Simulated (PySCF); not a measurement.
# How a change of structure moves an absorption spectrum

The calculation used PySCF, TDDFT B3LYP/def2-SVPD, vertical, gas phase, core orbitals frozen in the response, def2 core potentials past Kr. Geometries: PBE0-D3(BJ)/def2-SVP; one conformer of each isolated species. Triplets are in the Tamm–Dancoff approximation. Atoms past krypton carry core potentials; spin–orbit coupling is left out.

Parent: `[Cl][Zr+]1234([Cl])([Cl])<-[cH]5[cH]->1[cH]->2[cH-]->3[cH]->45` (ZrCpCl3), with lowest singlet excitation energy 4.37 eV, lowest triplet energy 4.13 eV, HOMO–LUMO gap 5.47 eV, mean static polarisability 132.7 au, LUMO energy -2.35 eV. Its spectrum: 4.37 eV (f 0.000); 4.45 eV (f 0.014); 4.54 eV (f 0.023 summed over 2 states); 4.76 eV (f 0.020); 4.78 eV (f 0.023).

Question: Order the derivatives by their lowest singlet excitation, lowest first, with the shift from the parent.
A. ligand (all three): Cl to Br: `[Br][Zr+]1234([Br])([Br])<-[cH]5[cH]->1[cH]->2[cH-]->3[cH]->45`
B. ligand (all three): Cl to F: `[F][Zr+]1234([F])([F])<-[cH]5[cH]->1[cH]->2[cH-]->3[cH]->45`
C. ligand (all three): Cl to H: `[H][Zr+]1234([H])([H])<-[cH]5[cH]->1[cH]->2[cH-]->3[cH]->45`
D. ligand (all three): Cl to NH2: `[NH2][Zr+]1234([NH2])([NH2])<-[cH]5[cH]->1[cH]->2[cH-]->3[cH]->45`
E. ligand (all three): Cl to Me: `[CH3][Zr+]1234([CH3])([CH3])<-[cH]5[cH]->1[cH]->2[cH-]->3[cH]->45`

Answer: A (shift -0.36 eV), C (shift -0.29 eV), E (shift +0.03 eV), D (shift +0.76 eV), B (shift +0.92 eV).

| change | SMILES | Δ S1 (eV) | Δ T1 (eV) | Δ gap (eV) | Δ α (au) | Δ LUMO (eV) |
| --- | --- | --- | --- | --- | --- | --- |
| ligand (all three): Cl to NH2 | [NH2][Zr+]1234([NH2])([NH2])<-[cH]5[cH]->1[cH]->2[cH-]->3[cH]->45 | +0.76 | +0.52 | +0.75 | -10.9 | +2.12 |
| ligand (all three): Cl to F | [F][Zr+]1234([F])([F])<-[cH]5[cH]->1[cH]->2[cH-]->3[cH]->45 | +0.92 | +0.68 | +0.96 | -47.0 | +1.04 |
| ligand (all three): Cl to Br | [Br][Zr+]1234([Br])([Br])<-[cH]5[cH]->1[cH]->2[cH-]->3[cH]->45 | -0.36 | -0.31 | -0.42 | +25.7 | -0.17 |
| ligand (all three): Cl to H | [H][Zr+]1234([H])([H])<-[cH]5[cH]->1[cH]->2[cH-]->3[cH]->45 | -0.29 | -0.37 | +0.06 | -34.0 | +0.42 |
| ligand (all three): Cl to Me | [CH3][Zr+]1234([CH3])([CH3])<-[cH]5[cH]->1[cH]->2[cH-]->3[cH]->45 | +0.03 | +0.04 | +0.28 | +2.6 | +1.26 |

S1 falls most with ligand (all three): Cl to Br (-0.36 eV), and it rises most with ligand (all three): Cl to F (+0.92 eV). S1 is simply the lowest singlet of each species and needn't be the same kind of state throughout. Over these 5 changes the shifts of S1 and of the HOMO–LUMO gap correlate with r = 0.96.

Lowest levels of each derivative:
- `[NH2][Zr+]1234([NH2])([NH2])<-[cH]5[cH]->1[cH]->2[cH-]->3[cH]->45`: 5.13 eV (f 0.000); 5.17 eV (f 0.002); 5.19 eV (f 0.009)
- `[F][Zr+]1234([F])([F])<-[cH]5[cH]->1[cH]->2[cH-]->3[cH]->45`: 5.29 eV (f 0.000); 5.39 eV (f 0.011); 5.44 eV (f 0.002)
- `[Br][Zr+]1234([Br])([Br])<-[cH]5[cH]->1[cH]->2[cH-]->3[cH]->45`: 4.00 eV (f 0.000); 4.08 eV (f 0.010); 4.13 eV (f 0.019 summed over 2 states)
- `[H][Zr+]1234([H])([H])<-[cH]5[cH]->1[cH]->2[cH-]->3[cH]->45`: 4.08 eV (f 0.000); 4.22 eV (f 0.012 summed over 2 states); 4.37 eV (f 0.005 summed over 2 states)
- `[CH3][Zr+]1234([CH3])([CH3])<-[cH]5[cH]->1[cH]->2[cH-]->3[cH]->45`: 4.39 eV (f 0.000); 4.53 eV (f 0.002 summed over 2 states); 4.73 eV (f 0.004)

Timing: 6 timed runs behind this (TDDFT B3LYP/def2-SVPD; inputs of 14 to 23 atoms) needed 71 s to 18 min of wall time each (median 2.9 min), on one thread of various Arm Neoverse and Intel Xeon processors. The hosts were shared with other jobs.
